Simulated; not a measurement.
System: H$_{2}$BO, charge 0, doublet. H2BO (SMILES [BH]O, doublet).
B3LYP-D3(BJ)/def2-TZVP minimum from the program:
```xyz
4

B     -0.4730    -0.6229     0.1195
H     -1.3395    -0.8031    -0.6929
O      0.4179     0.3657     0.0926
H      0.3614     0.9919    -0.6451
```
Charge 0, spin multiplicity 2.

Atomisation energy term by term, kcal/mol (programs: the program). UHF or UKS for unpaired electrons; spin-orbit terms are left out. Cores are frozen in correlated methods. Rows without X2C or -DK are non-relativistic. CBS(X,Y): correlation extrapolated as X^-3, Hartree-Fock from the larger set (Q,5: extrapolated as (X+1)exp(-9√X)). A bracket is a step between two methods taken in the basis named. 'core' is core correlation in cc-pwCVTZ, 'X2C' scalar relativity in cc-pVTZ-DK, both at CCSD(T). For partners of very few electrons the exact lower level stands in for a higher one.

| term | basis | kcal/mol |
|---|---|---|
| Hartree-Fock | CBS(cc-pVQZ,cc-pV5Z) | 241.69 |
| CCSD correlation | CBS(cc-pVQZ,cc-pV5Z) | 75.55 |
| (T) | CBS(cc-pVQZ,cc-pV5Z) | 5.18 |
| CCSDT(Q) - CCSD(T) | cc-pVTZ | 0.10 |
| CCSDTQ - CCSDT(Q) | cc-pVDZ | -0.05 |
| core correlation | cc-pwCVTZ | 1.39 |
| scalar relativity | X2C, cc-pVTZ-DK | -0.34 |
| minus zero-point energy | B3LYP-D3(BJ)/def2-TZVP, harmonic | -14.64 |
| sum: D0 |  | 308.9 |

The step beyond CCSD(T) by other levels: CCSDTQ in cc-pVDZ 0.34; CCSDT(Q) in cc-pVDZ 0.39 kcal/mol.
